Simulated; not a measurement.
Reaction (ligand exchange at a Ga–N bond): `CC[NH][GaH2]` + `PP` → `P[PH][GaH2]` + `CCN`

Computed with an electronic-structure code on PBE0-D4/def2-TZVP structures; ΔE is electronic, products minus reactants. CCSD(T)/CBS adds triple-zeta CCSD(T) − MP2 to the extrapolated MP2 energy (def2 sets, frozen cores). This one scheme is used for every species. Functionals use def2-TZVPP. HSE06 is defined as in plane-wave codes. For Ga outer-core shells are correlated without core-valence functions, which leaves a few kJ/mol of doubt a bond. Scalar relativity is left out up to krypton. One conformer a species, not always the lowest.

CCSD(T)/CBS gives +0.07 eV.

(1) Another level gave -0.03 eV. Which?
A. BHLYP/def2-TZVPP
B. HF/def2-TZVPP
C. HSE06/def2-TZVPP
D. CAM-B3LYP/def2-TZVPP

Largest T1 diagnostic among the species: 0.014.

## Answers

(1) C. HSE06 -0.03, HF/def2-TZVPP 0.26, BHLYP 0.17, CAM-B3LYP 0.22 eV.

The D4 term adds −0.04 eV with B3LYP and −0.02 eV with PBE0; it sums over pairs of atoms, weighted by their polarisabilities, and B3LYP, whose exchange is more repulsive, gets the larger term. In def2-TZVPP, CCSD(T) changes the Hartree–Fock value by −0.14 eV (the triples alone add −0.04 eV) and MP2 changes it by −0.17 eV.

B3LYP here is the variant with VWN-RPA as its local correlation; programs differ in this.

CCSD(T)/CBS has its own doubt, a few kJ/mol and more with outer-core shells, so smaller differences from it don't rank the levels.

Wall-clock times of runs on species here (6 to 12 atoms): PBE0-D4/def2-TZVPP single point (4 runs), 1.2 to 6 s each; PBE0-D4/def2-TZVP relaxation (4 runs), 7 to 72 s each; CCSD(T)/def2-TZVPP single point (4 runs), 4.1 s to 3.8 min each; PBE0-D4/def2-TZVP vibrational analysis (4 runs), 17 s to 5.7 min each. They ran on 2 to 4 threads of Arm Neoverse V2 or Intel Xeon at 2.5 GHz (where recorded). Some hosts were shared, so the times are rough. The program was a development build.
